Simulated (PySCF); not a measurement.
**Finite-field polarisability of Te⁻ (tellurium, charge -1)**

[Kr] 4d10 5s2 5p5, 2P determinant. Calculation: PySCF 2.14, in aug-cc-pwCVTZ-PP with ECP28MDF (8s7p6d4f1g, 96 functions); a scalar-relativistic core potential. Frozen: 4s2 4p6 4d10. Energy changes in a uniform field (μhartree):

```
axis  F (au)        HF       MP2      CCSD   CCSD(T)
   x  0.0018  -102.430  -108.965  -109.025  -110.769
   x  0.0036  -409.882  -436.068  -436.331  -443.321
   y  0.0015   -94.570  -101.568  -101.013  -103.431
   y   0.003  -378.554  -406.582  -404.385  -414.080
```

By symmetry the remaining axis equals y.

(1) Derive α along x at CCSD(T) from the two fields.

(2) And the mean polarisability at each level?

The polarisability of an anion needs two sets of diffuse s and p functions; this basis lacks them, so these values show the method and not the converged property.

Answers

(1) With ΔE = −αF²/2 − γF⁴/24, α = −(16 ΔE(F) − ΔE(2F))/(6F²) = 68.36 bohr³.

(2) The components xx, yy, zz at CCSD(T) are 68.36, 91.91, 91.91, the third axis being equal by symmetry to one of the two computed. Means: HF 77.10, MP2 82.59, CCSD 82.27, CCSD(T) 84.06 bohr³.
